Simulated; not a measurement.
Cf II, configuration [Rn] 5f10 7s1. Calculated with a radial shooting solver on a logarithmic mesh with Libxc functionals: Dirac Kohn-Sham, LDA (Slater exchange, Perdew-Wang correlation), spin-unpolarised, spherical densities, finite nucleus; open shells fill j = l - 1/2 first; Fermi nuclear charge, rms radius 5.84 fm (estimated from 0.836 A^(1/3) + 0.57 fm).

Normalised radial functions P(r) = r R(r) (large component), r in bohr:

r,6p3/2
0.002146,0.0058
0.00344,0.0132
0.005559,0.0291
0.008913,0.0589
0.0144,0.1073
0.02328,0.1573
0.03732,0.1432
0.06031,-0.0225
0.09669,-0.2190
0.1563,-0.0275
0.2505,0.3135
0.4048,-0.1555
0.6542,-0.3760
1.049,0.5328
1.695,0.8588
2.718,0.3846
4.392,0.0566
7.041,0.0019
11.38,0.0000

6p3/2: eigenvalue -28.067 eV, 4 radial nodes at r = 0.0576, 0.161, 0.366, 0.817 bohr, <r> = 1.74 bohr, 90 % of the charge inside 2.54 bohr.

Timing: the calculation behind this took 0.22 s (wall time) on one thread of Intel Xeon Platinum 8375C. The host was shared with other jobs, which can slow a run.
